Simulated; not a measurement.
The numbers below are computed, except where a source is named.
Lv I, configuration [Rn] 5f14 6d9.5 7s2 7p4 7d0.5 (fractional occupations, a model configuration). Code: a radial shooting solver on a logarithmic mesh with Libxc functionals. Model: Dirac Kohn-Sham, Wu-Cohen GGA, spin-unpolarised, spherical densities, finite nucleus; open shells fill j = l - 1/2 first; Fermi nuclear charge, rms radius 6.12 fm (estimated from 0.836 A^(1/3) + 0.57 fm).

Normalised radial functions P(r) = r R(r) (large component), r in bohr:

```
   r/bohr * 7p1/2 (the largest magnitude, 0.773, reaches the edge; | marks zero)
 0.001558                             |*
 0.002706                             | *
   0.0047                             | *
 0.008162                             |  *
  0.01406                             |   *
  0.02442                             | *
  0.04242                           * |
  0.07367                         *   |
   0.1279                             |   *
   0.2204                             | *
   0.3828                     *       |
   0.6648                             |            *
    1.155                       *     |
    1.989  *                          |
    3.455                *            |
        6                            *|
    10.42                             *
    17.95                             *
    31.18                             *
```

7p1/2: eigenvalue -12.948 eV, 5 radial nodes at r = 0.0327, 0.101, 0.231, 0.482, 1.05 bohr, <r> = 2.29 bohr, 90 % of the charge inside 3.35 bohr.

The run behind this took 0.59 s on one thread (processor not recorded).
